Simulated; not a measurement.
Consider the formal exchange of groups at the Si–H bond: `[SiH3][GeH2][SH]` + `NC/C(O)=C\F` → `O[SiH2][GeH2][SH]` + `NC/C=C\F`.

Computed with an electronic-structure code on PBE0-D4/def2-TZVP structures; ΔE is electronic, products minus reactants. CCSD(T)/CBS is the MP2 limit (def2-TZVPP, def2-QZVPP) plus CCSD(T) − MP2 in def2-TZVPP, frozen cores. Double bonds are as drawn, so ΔE can hold a change between cis and trans. DFT in def2-TZVPP. For Ge outer-core shells are correlated without core-valence functions, which leaves a few kJ/mol of doubt a bond. Scalar relativity is left out up to krypton. Each species was taken in one conformer, which may not be the lowest.

(1) Is it downhill or uphill in electronic energy at CCSD(T)/CBS, and by how much? (Estimate.)

(2) What do these levels give: r2SCAN-D4, PBE0-D4, PBE, CCSD/def2-TZVPP, HF/def2-QZVPP, HF/CBS(def2)? (Estimate.)

Largest T1 diagnostic among the species: 0.012.

## Answers

(1) The program gave: Downhill: ΔE = -1.45 eV.

(2) The program gave: r2SCAN-D4 -1.32, PBE0-D4 -1.26, PBE -1.20, CCSD/def2-TZVPP -1.43, HF/def2-QZVPP -1.59, HF/CBS(def2) -1.59 eV.

From PBE to PBE0 (25 % exact exchange), in def2-TZVPP and without D4, ΔE moves by −0.07 eV. In def2-TZVPP, CCSD(T) changes the Hartree–Fock value by +0.18 eV (the triples alone add +0.04 eV) and MP2 changes it by +0.09 eV.

Wall times of runs on species here (9 to 12 atoms): PBE0-D4/def2-TZVPP single point (4 runs), 2.1 to 4.4 s each on 2 to 4 threads; PBE0-D4/def2-TZVP vibrational analysis, 2.8 min on 2 threads. They ran on various Arm Neoverse and Intel Xeon processors. The hosts were shared, and the program was a development build.
